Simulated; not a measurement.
A nudged elastic band was laid between two geometries of CH$_{6}$BNSi (10 atoms, charge 0, multiplicity 1).

These are results of RKS PBE-D4/def2-SVP, not measurements.

```yaml
movable_images: 5
climbing_image: yes
spring: 5.0 eV/Å²
optimiser: quadratic models (default)
start_path: through a guess of the saddle point
force_threshold: 0.05 eV/Å
iteration_limit: 60
end_points: relaxed
```

Initial state:

```xyz
10
Properties=species:S:1:pos:R:3
N -1.544 0.454 -1.048
B -0.385 0.169 -0.344
C 0.370 -1.051 0.282
Si 1.173 0.649 0.750
H -1.834 1.403 -1.285
H -2.188 -0.271 -1.380
H -0.125 -1.695 1.034
H 1.008 -1.650 -0.398
H 1.048 1.094 2.180
H 2.561 0.847 0.211
```

Final state:

```xyz
10
Properties=species:S:1:pos:R:3
N -1.548 0.455 -1.039
B -0.373 0.165 -0.364
C 0.366 -1.052 0.282
Si 1.177 0.649 0.739
H -2.208 -0.267 -1.343
H -1.831 1.404 -1.287
H -0.138 -1.711 1.015
H 1.032 -1.635 -0.386
H 1.026 1.132 2.154
H 2.581 0.810 0.231
```

(1) What changes between the two ends?

(2) What energy profile does the band end with?

(3) What is the geometry of the highest image?

(4) What are the harmonic wavenumbers there?

Results:

(1) No bond is made or broken. The dihedral H6–N1–B2–C3 goes from -5 to 174°. The two ends are copies of one structure, up to a mirror image or an exchange of like atoms.

(2) The forces met the threshold. The highest image is number 3 of 0 to 6, 106.5 kJ/mol above the ends, which have the same energy within 2 meV. A vibrational analysis at the climbing image gives one clearly imaginary mode, 527i cm⁻¹: a first-order saddle point.

```csv
image,path coordinate (Å),energy (kJ/mol),dihedral H6–N1–B2–C3 (°)
0,0.00,0.0,-5
1,0.90,2.4,22
2,1.80,59.1,86
3,2.70,106.5,147
4,3.69,45.1,180
5,4.69,1.1,-168
6,5.69,0.0,174
```

(3) 
```xyz
10
Properties=species:S:1:pos:R:3
N -1.531 0.216 -1.250
B -0.647 -0.013 -0.120
C 0.217 -1.132 0.376
Si 0.993 0.745 0.723
H -1.055 0.755 -1.988
H -2.313 0.823 -0.968
H 0.315 -1.325 1.462
H 0.486 -2.024 -0.223
H 1.497 0.653 2.139
H 2.122 1.251 -0.147
```

(4) 527i, 185, 287, 326, 396, 484, 564, 602, 660, 696, 712, 823, 886, 919, 969, 1283, 1415, 1508, 2109, 2148, 3021, 3098, 3411, 3476 cm⁻¹.

Time of the run: 12 min on 1 thread of Intel(R) Xeon(R) Processor @ 2.50GHz (Skylake/Cascade Lake) (shared host), peak memory 0.13 GiB.
